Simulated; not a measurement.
Isolated molecules relaxed with PBE0-D4/def2-TZVP; ΔE leaves out vibrations. CCSD(T)/CBS adds triple-zeta CCSD(T) − MP2 to the extrapolated MP2 energy (def2 sets, frozen cores). Functionals use def2-TZVPP.

Reaction (cleavage of the Si–Si bond): `[SiH3][SiH]1CBC1` + `CN[SiH3]` → `CN([SiH3])[SiH3]` + `B1C[SiH2]C1`

`[SiH3][SiH]1CBC1`:

```xyz
14

Si    0.794    1.023   -1.825
Si    0.336    0.543    0.411
C    -1.485    0.124    0.882
B    -0.877   -1.265    0.549
C     0.605   -1.269    1.011
H     2.263    1.033   -2.067
H     0.170   -0.009   -2.695
H     0.249    2.357   -2.195
H     0.947    1.544    1.326
H    -2.363    0.494    0.364
H    -1.488    0.424    1.934
H    -1.269   -1.938   -0.362
H     0.793   -1.097    2.075
H     1.325   -1.964    0.591
```

`CN[SiH3]`:

Z-matrix (Å, degrees):
```
C
N 1 1.447
H 1 1.093 2 109.5
H 1 1.094 2 110.9 3 -117.8
H 1 1.098 2 113.8 3 120.2
Si 2 1.716 1 123.0 3 -36.9
H 2 1.007 1 113.6 3 170.5
H 6 1.486 2 107.4 1 175.3
H 6 1.488 2 108.6 1 55.3
H 6 1.496 2 115.3 1 -64.3
```

`CN([SiH3])[SiH3]`:

```xyz
13

C    -0.811   -0.991   -0.792
N     0.036   -0.051   -0.059
Si    0.656   -0.583    1.461
Si    0.147    1.551   -0.689
H    -0.763   -0.798   -1.868
H    -0.473   -2.020   -0.637
H    -1.862   -0.932   -0.486
H     1.576    0.455    1.985
H     1.375   -1.875    1.278
H    -0.425   -0.827    2.460
H     0.573    1.496   -2.115
H     1.134    2.309    0.118
H    -1.162    2.266   -0.656
```

`B1C[SiH2]C1`:

Cartesian coordinates in Å:
```
B 0.813 0.652 0.465
C 0.171 -0.582 1.161
Si -0.418 -0.764 -0.650
C -0.181 1.134 -0.630
H 1.997 0.824 0.397
H -0.783 -0.402 1.666
H 0.771 -1.306 1.703
H 0.471 -1.528 -1.558
H -1.821 -1.221 -0.812
H 0.146 1.737 -1.471
H -1.165 1.457 -0.272
```

```json
{"level": "PBE0-D4", "ΔE (kJ/mol)": "-35.8"}
{"level": "B2PLYP", "ΔE (kJ/mol)": "-50.8"}
{"level": "MP2/def2-TZVPP", "ΔE (kJ/mol)": "-57.8"}
{"level": "MP2/CBS(def2)", "ΔE (kJ/mol)": "-57.7"}
```

Task: What does CCSD(T)/CBS give? (Best estimate.)

Result: the program gave: -50.7 kJ/mol. The listed levels differ from it by 14.9, -0.1, -7.1, -7.0 kJ/mol.

Largest T1 diagnostic among the species: 0.013.

In def2-TZVPP, CCSD(T) changes the Hartree–Fock value by +10.9 kJ/mol (the triples alone add +1.7 kJ/mol) and MP2 changes it by +3.9 kJ/mol. From PBE to PBE0 (25 % exact exchange), in def2-TZVPP and without D4, ΔE moves by −6.3 kJ/mol.

CCSD(T)/CBS has its own doubt, a few kJ/mol and more with outer-core shells, so smaller differences from it don't rank the levels.

Wall-clock times of runs on species here (10 to 14 atoms): PBE0-D4/def2-TZVPP single point (4 runs), 3.1 to 6 s each; PBE0-D4/def2-TZVP relaxation (4 runs), 27 to 44 s each; PBE0-D4/def2-TZVP vibrational analysis (3 runs), 2.6 to 3.4 min each; CCSD(T)/def2-TZVPP single point (4 runs), 53 s to 17 min each. They ran on 2 to 4 threads of Arm Neoverse V1 or Intel Xeon Platinum 8488C (where recorded). Some hosts were shared, and the program was a development build.
